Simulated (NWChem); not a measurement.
System: Al$_{2}$H$_{4}$F$_{2}$; SMILES of its parts [F][AlH2].[F][AlH2]

The following NWChem deck was run.

```
start job
memory heap 200 mb stack 900 mb global 1100 mb
geometry units angstroms noautosym nocenter noautoz
  Al     0.000000    -1.419695     0.000000
  Al     0.000000     1.419695     0.000000
  F      1.180412     0.000000     0.000000
  H      0.000000    -2.104880     1.419745
  H      0.000000    -2.104880    -1.419745
  F     -1.180412     0.000000     0.000000
  H      0.000000     2.104880     1.419745
  H      0.000000     2.104880    -1.419745
end
basis spherical
  Al library def2-svp
  F library def2-svp
  H library def2-svp
end
dft
  xc b3lyp
  iterations 150
end
property
  response 1 0.0773
end
task dft property
```

NWChem printed, in part:

```
             Northwest Computational Chemistry Package (NWChem) 7.3.0
             --------------------------------------------------------

                             Geometry "geometry" -> ""
                             -------------------------

 Output coordinates in angstroms (scale by  1.889725989 to convert to a.u.)

  No.       Tag          Charge          X              Y              Z
 ---- ---------------- ---------- -------------- -------------- --------------
    1 Al                  13.0000     0.00000000    -1.41969500     0.00000000
    2 Al                  13.0000     0.00000000     1.41969500     0.00000000
    3 F                    9.0000     1.18041200     0.00000000     0.00000000
    4 H                    1.0000     0.00000000    -2.10488000     1.41974500
    5 H                    1.0000     0.00000000    -2.10488000    -1.41974500
    6 F                    9.0000    -1.18041200     0.00000000     0.00000000
    7 H                    1.0000     0.00000000     2.10488000     1.41974500
    8 H                    1.0000     0.00000000     2.10488000    -1.41974500

 Effective nuclear repulsion energy (a.u.)     222.9242896683

                              NWChem Property Module
                              ----------------------

                                 NWChem DFT Module
                                 -----------------

 Summary of "ao basis" -> "ao basis" (spherical)
 ------------------------------------------------------------------------------
       Tag                 Description            Shells   Functions and Types
 ---------------- ------------------------------  ------  ---------------------
 Al                         def2-svp                 8       18   4s3p1d
 F                          def2-svp                 6       14   3s2p1d
 H                          def2-svp                 3        5   2s1p

            General Information
            -------------------
          SCF calculation type: DFT
          Wavefunction type:  closed shell.
          No. of atoms     :     8
          No. of electrons :    48
           Alpha electrons :    24
            Beta electrons :    24
          Charge           :     0
          Spin multiplicity:     1
          Use of symmetry is: off; symmetry adaption is: off
          Maximum number of iterations: 150
          AO basis - number of functions:    84
                     number of shells:    40
          Convergence on energy requested:  1.00D-06
          Convergence on density requested:  1.00D-05
          Convergence on gradient requested:  5.00D-04

              XC Information
              --------------
                         B3LYP Method XC Potential
                     Hartree-Fock (Exact) Exchange  0.200
                        Slater Exchange Functional  0.800 local
                    Becke 1988 Exchange Functional  0.720 non-local
              Lee-Yang-Parr Correlation Functional  0.810
                  VWN I RPA Correlation Functional  0.190 local

             Grid Information
             ----------------
          Grid used for XC integration:  medium
          Radial quadrature: Mura-Knowles
          Angular quadrature: Lebedev.
          Tag              B.-S. Rad. Rad. Pts. Rad. Cut. Ang. Pts.
          ---              ---------- --------- --------- ---------
          Al                  1.25       88          11.0       590
          F                   0.50       49           8.0       434
          H                   0.35       45          12.0       434
          Grid pruning is: on
          Number of quadrature shells:   454
          Spatial weights used:  Erf1

      Superposition of Atomic Density Guess
      -------------------------------------

 Sum of atomic energies:        -684.16497319

      Non-variational initial energy
      ------------------------------

 Total energy =    -684.699246
 1-e energy   =   -1397.101012
 2-e energy   =     489.477476
 HOMO         =      -0.362413
 LUMO         =       0.029078

   convergence    iter        energy       DeltaE   RMS-Dens  Diis-err
 ---------------- ----- ----------------- --------- --------- ---------
 d= 0,ls=0.0,diis     1   -686.8055918535 -9.10D+02  1.13D-02  5.06D-01
 d= 0,ls=0.0,diis     2   -686.7916437307  1.39D-02  5.24D-03  9.14D-01
 d= 0,ls=0.0,diis     3   -686.8648516977 -7.32D-02  8.09D-04  6.81D-03
 d= 0,ls=0.0,diis     4   -686.8654276990 -5.76D-04  1.66D-04  1.78D-04
 d= 0,ls=0.0,diis     5   -686.8654478833 -2.02D-05  2.19D-05  2.25D-06
 d= 0,ls=0.0,diis     6   -686.8654482272 -3.44D-07  3.45D-06  3.88D-08

         Total DFT energy =     -686.865448227161
      One electron energy =    -1398.916543560871
           Coulomb energy =      549.013282669228
    Exchange-Corr. energy =      -59.886477003837
 Nuclear repulsion energy =      222.924289668320

 Numeric. integr. density =       48.000020947152

                       DFT Final Molecular Orbital Analysis
                       ------------------------------------

 Vector   22  Occ=2.000000D+00  E=-3.667174D-01
              MO Center= -7.1D-09, -3.1D-08, -2.5D-08, r^2= 6.0D+00
   Bfn.  Coefficient  Atom+Function         Bfn.  Coefficient  Atom+Function
  ----- ------------  ---------------      ----- ------------  ---------------
     3      0.284484  1 Al s                 21     -0.284484  2 Al s
    51      0.191880  4 H  s                 56      0.191880  5 H  s
    75     -0.191880  7 H  s                 80     -0.191880  8 H  s
    41     -0.181245  3 F  py                65     -0.181245  6 F  py
     2      0.163107  1 Al s                 20     -0.163107  2 Al s

 Vector   23  Occ=2.000000D+00  E=-3.146801D-01
              MO Center= -1.4D-10, -4.8D-08,  2.5D-08, r^2= 6.5D+00
   Bfn.  Coefficient  Atom+Function         Bfn.  Coefficient  Atom+Function
  ----- ------------  ---------------      ----- ------------  ---------------
    51      0.235019  4 H  s                 56     -0.235019  5 H  s
    75     -0.235019  7 H  s                 80      0.235019  8 H  s
    10      0.193047  1 Al pz                28     -0.193047  2 Al pz
    13      0.150001  1 Al pz                31     -0.150001  2 Al pz
    52      0.135173  4 H  s                 57     -0.135173  5 H  s

 Vector   24  Occ=2.000000D+00  E=-3.086751D-01
              MO Center= -7.0D-09,  5.0D-08,  1.3D-08, r^2= 6.4D+00
   Bfn.  Coefficient  Atom+Function         Bfn.  Coefficient  Atom+Function
  ----- ------------  ---------------      ----- ------------  ---------------
    51      0.230327  4 H  s                 56     -0.230327  5 H  s
    75      0.230327  7 H  s                 80     -0.230327  8 H  s
    52      0.185495  4 H  s                 57     -0.185495  5 H  s
    76      0.185495  7 H  s                 81     -0.185495  8 H  s
    10      0.172854  1 Al pz                28      0.172854  2 Al pz

 Vector   25  Occ=0.000000D+00  E=-2.554286D-02
              MO Center=  8.7D-08, -1.5D-07, -1.6D-09, r^2= 6.5D+00
   Bfn.  Coefficient  Atom+Function         Bfn.  Coefficient  Atom+Function
  ----- ------------  ---------------      ----- ------------  ---------------
    11      0.564767  1 Al px                29      0.564766  2 Al px
    39     -0.279011  3 F  s                 63      0.279011  6 F  s
     8      0.220471  1 Al px                26      0.220471  2 Al px
     5     -0.127054  1 Al px                23     -0.127054  2 Al px
    38     -0.098484  3 F  s                 62      0.098484  6 F  s

 Vector   26  Occ=0.000000D+00  E= 8.011307D-03
              MO Center=  5.6D-08,  1.5D-07, -3.5D-10, r^2= 7.4D+00
   Bfn.  Coefficient  Atom+Function         Bfn.  Coefficient  Atom+Function
  ----- ------------  ---------------      ----- ------------  ---------------
    11      0.761840  1 Al px                29     -0.761841  2 Al px
     8      0.163594  1 Al px                26     -0.163594  2 Al px
    41     -0.158011  3 F  py                65      0.158011  6 F  py
    44      0.150551  3 F  py                68     -0.150551  6 F  py
     5     -0.102180  1 Al px                23      0.102180  2 Al px

 Vector   27  Occ=0.000000D+00  E= 1.370387D-02
              MO Center= -1.0D-08,  3.9D-08,  1.9D-08, r^2= 6.3D+00
   Bfn.  Coefficient  Atom+Function         Bfn.  Coefficient  Atom+Function
  ----- ------------  ---------------      ----- ------------  ---------------
    12      0.723913  1 Al py                30     -0.723913  2 Al py
    39     -0.360417  3 F  s                 63     -0.360417  6 F  s
     3     -0.179532  1 Al s                 21     -0.179532  2 Al s
    52      0.176017  4 H  s                 57      0.176017  5 H  s
    76      0.176017  7 H  s                 81      0.176017  8 H  s

     Multipole analysis of the density
     ---------------------------------

     L   x y z        total         alpha         beta         nuclear
     -   - - -        -----         -----         ----         -------
     0   0 0 0     -0.000000    -24.000000    -24.000000     48.000000

     1   1 0 0     -0.000000     -0.000000     -0.000000      0.000000
     1   0 1 0      0.000000      0.000000      0.000000      0.000000
     1   0 0 1     -0.000000     -0.000000     -0.000000      0.000000

     2   2 0 0    -26.854063    -58.209437    -58.209437     89.564810
     2   1 1 0     -0.000000     -0.000000     -0.000000      0.000000
     2   1 0 1      0.000000      0.000000      0.000000      0.000000
     2   0 2 0    -28.996460   -139.710387   -139.710387    250.424315
     2   0 1 1     -0.000000     -0.000000     -0.000000      0.000000
     2   0 0 2    -31.816078    -30.304255    -30.304255     28.792433

 *** CALLING NEW AORESP DRIVER FOR CLOSED AND OPEN SHELLS ***
 Entering AOResponse driver routine

--------------------------------------------------------------------------------

          -----------------------------------------------
          Solving response equations for perturbing field
          -----------------------------------------------

 number of frequencies:     1
 frequency in a.u.:  0.7730000E-01
 Perturbing field: electric
 Using El. Dipole Length Gauge

 Setting up CPKS with frequency omega =      0.07730000 a.u.

                            NWChem Dynamic CPHF Module
                            --------------------------

    scftype = RHF
    nclosed =   24
      nopen =    0
  variables =     2880
  num. vecs =        3
  tolerance =   1.0D-04
  max. iter =   50

 SCF residual:    2.9077900360373693E-005

Iterative solution of linear equations
  No. of variables     2880
  No. of equations        3
  Maximum subspace       30
       Convergence  1.0D-04

   iter   nsub   residual    time
   ----  ------  --------  ---------
     1      3    2.36D+00       9.4
     2      6    1.84D+00      12.7
     3      9    2.27D-01      16.0
     4     12    5.52D-03      19.6
     5     15    1.82D-03      23.0
     6     18    1.45D-04      26.2
     7     21    9.28D-06      29.5

 Electric Dipole Response Matrix (nonzero elements):

              1        2        3
    1   33.0991   0.0000  -0.0000
    2    0.0000  50.6226   0.0000
    3   -0.0000   0.0000  50.9692

 ------------------------------------------
 average:        44.89699 + I       0.00000

 DFT Linear Response polarizability / au
 Frequency  =       0.0773000 / au
 Wavelength =     589.4353558 / nm
              X              Y              Z
 -----------------------------------------------
 X      33.0991499      0.0000001     -0.0000001
 Y       0.0000001     50.6226007      0.0000000
 Z      -0.0000001      0.0000000     50.9692130
 -----------------------------------------------
 Eigenvalues =      33.0991499     50.6226007     50.9692130
 Isotropic   =      44.8969878
 Anisotropic =      17.6993026
 -----------------------------------------------

 Magnetic Dipole Response Matrix (nonzero elements):

 Exiting AOResponse driver routine
```

Level: B3LYP/def2-SVP. Coordinates come from a PBE0/def2-SVP optimisation.
